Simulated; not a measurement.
Results of a calculation; reference values are marked as such.
The vanadium ion V16+, 7 electrons, occupied as [He] 2s2 2p3. Code: a radial shooting solver on a logarithmic mesh with Libxc functionals. Model: scalar-relativistic Kohn-Sham, PBE, spin-polarised, spherical densities, finite nucleus; open shells are filled with parallel spins first; Fermi nuclear charge, rms radius 3.6002 fm.

Local quantities along the radius. ELF = 1/(1 + alpha^2) is the electron localisation function; alpha = (tau - tau_W)/tau_unif compares the Pauli kinetic energy density with that of the uniform gas (summed over spins); -r V(r) is the screened charge that the Kohn-Sham potential of spin up presents (atomic units); s = |grad rho|/(2 (3 pi^2)^(1/3) rho^(4/3)) is the reduced gradient; r v_xc is r times the local exchange-correlation potential of spin up (hartree bohr). tau is taken from the large components.

r (bohr)    ELF     alpha  -r V(r)       s    r v_xc
0.002709  1.000  0.008011    22.90  0.4592  -0.08996
0.003389  1.000  0.008211    22.86  0.4476   -0.1020
0.004207  1.000  0.008527    22.82  0.4406   -0.1164
0.005263  1.000  0.009017    22.76  0.4373   -0.1346
0.006531  1.000  0.009697    22.70  0.4376   -0.1558
0.008171  1.000   0.01070    22.61  0.4419   -0.1820
0.01014   1.000   0.01210    22.50  0.4500   -0.2117
0.01269   1.000   0.01422    22.37  0.4634   -0.2472
0.01575   1.000   0.01731    22.21  0.4819   -0.2859
0.0197    1.000   0.02238    22.02  0.5086   -0.3299
0.02445   0.999   0.03055    21.79  0.5436   -0.3747
0.03059   0.998   0.04574    21.51  0.5929   -0.4210
0.03796   0.995   0.07418    21.20  0.6569   -0.4620
0.0475    0.982    0.1372    20.84  0.7444   -0.4965
0.05895   0.928    0.2776    20.44  0.8481   -0.5186
0.07375   0.721    0.6214    20.00  0.9487   -0.5305
0.09153   0.389     1.253    19.54  0.9448   -0.5352
0.1145    0.242     1.768    19.05  0.7071   -0.5585
0.1421    0.342     1.386    18.62  0.4224   -0.6508
0.1778    0.653    0.7287    18.18  0.3637   -0.7715
0.2207    0.843    0.4316    17.76  0.4875   -0.8491
0.2761    0.897    0.3387    17.35  0.7232   -0.8594
0.3426    0.890    0.3524    17.00   1.090   -0.7806
0.4286    0.812    0.4812    16.69   1.778   -0.6216
0.532     0.572    0.8642    16.53   3.155   -0.5172
0.6656    0.165     2.254    16.44   6.645   -0.4392
0.826     0.013     8.586    16.26   16.45   -0.2630
1.033     0.000     58.11    16.11   53.81   -0.1063

On this mesh the ELF has minima near r = 0.11 bohr, which separate the shells, and maxima near 0.31 (0.90).

Time and hardware: the calculation behind this took 0.09 s on one thread of Intel Xeon Platinum 8375C. The host was shared with other jobs.
